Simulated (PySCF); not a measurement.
# How methods differ on the ionisation energy of Rf⁷⁵⁺

Rf⁷⁵⁺ [Ar] 3d10 4s1 [4s1/2^1, M_J = 1/2] → Rf⁷⁶⁺ [Ar] 3d10, as a difference of total energies. All numbers are calculated (PySCF 2.14, the two-component X2C-1e Hamiltonian, in an even-tempered Gaussian basis (15 s from 16 bohr⁻², ratio 2.8; 14 p from 21 bohr⁻², ratio 2.8; 8 d from 38 bohr⁻², ratio 2.8; 4 f from 81 bohr⁻², ratio 3)). Correlated levels: [Ne] frozen; the 66 highest virtual spinors dropped. "Screened" scales the spin-orbit matrix elements by Boettger's factors to mimic the two-electron term; Breit and QED terms are absent.

| method | ionisation energy (eV) |
| --- | --- |
| GHF (spin-free) | 6530.3 |
| GMP2 (spin-free) | 6531.8 |
| GHF (screened spin-orbit) | 6527.1 |
| GMP2 (screened spin-orbit) | 6528.5 |

Breit and QED terms and the two-electron picture change are absent.

For comparison: 6570 ± 100 eV (theoretical estimate listed by NIST; NIST Atomic Spectra Database, ionization energies).
